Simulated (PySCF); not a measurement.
A geometry optimisation on `[O+]#[C-]->[Pd-]([Cl])(<-[C-]#[O+])<-[C-]#[O+]` ([PdCl(CO)3]-).

Computed with PBE0-D3(BJ)/def2-SVP geometry optimisation, gas phase, def2 core potentials past Kr (PySCF 2.14.0). Start geometry: GFN2-xTB. The input is one job of a driver script: a line of settings, then coordinates in Å.

Input:
```
{"job": {"xc": "PBE0", "basis": "def2-SVP", "d3": "d3bj", "grid": 1, "maxiter": 30, "shake": 0.03, "kind": "geom"}, "charge": -1, "multiplicity": 1}
Pd     0.029120    -0.084660    -0.434790
Cl     0.078750     0.185850     2.076060
C      1.886320    -0.017060    -0.570660
O      3.104640    -0.047100    -0.106900
C     -1.044130     1.681520    -0.553920
O     -1.603850     2.619250    -0.086490
C     -0.932960    -1.742240    -0.410930
O     -1.379660    -2.681220     0.003930
```

Output:
```
step   0  E = -927.23454561  max force = 0.199767
step   1  E = -927.27759441  max force = 0.014920
step   2  E = -927.27913758  max force = 0.006297
step   3  E = -927.28059164  max force = 0.007453
step   4  E = -927.28138125  max force = 0.008201
step   5  E = -927.28179878  max force = 0.004380
step   6  E = -927.28200802  max force = 0.001744
step   7  E = -927.28205424  max force = 0.001517
step   8  E = -927.28204617  max force = 0.002352
step   9  E = -927.28206926  max force = 0.000969
step  10  E = -927.28208329  max force = 0.000552
step  11  E = -927.28207777  max force = 0.000618
step  12  E = -927.28208365  max force = 0.000565
step  13  E = -927.28208511  max force = 0.000314
optimisation converged
```

Energies in Eh; «max force» is the largest Cartesian gradient component in Eh/bohr.

How much energy does the optimisation release, in kcal/mol?

E(step 0) − E(last step) = 0.047539 Eh, which is 29.8 kcal/mol.

In short: final energy -927.28209 Eh after 13 steps.

Give the final coordinates.

0.370 Å rms from the input after alignment:
```
atom  x, y, z in Å
Pd1    0.0263   -0.0161   -0.0155
Cl2   -0.0195    0.1482    2.5359
C3     1.9393    0.0225   -0.3814
O4     3.0727    0.0439   -0.5629
C5    -0.9868    1.5989   -0.4216
O6    -1.5878    2.5629   -0.5825
C7    -0.8855   -1.7176   -0.2782
O8    -1.4205   -2.7283   -0.3775
```

How long does this job take on an Intel Xeon Platinum 8488C with one thread, no GPU, shared host with 96 logical CPUs at a one-minute load of 75? And the peak memory of the process?

About 2.8 min, with 0.55 GiB resident at the peak, the Python interpreter and its libraries included.
Labels such as C1 count atoms from 1, the log's own numbers from 0.
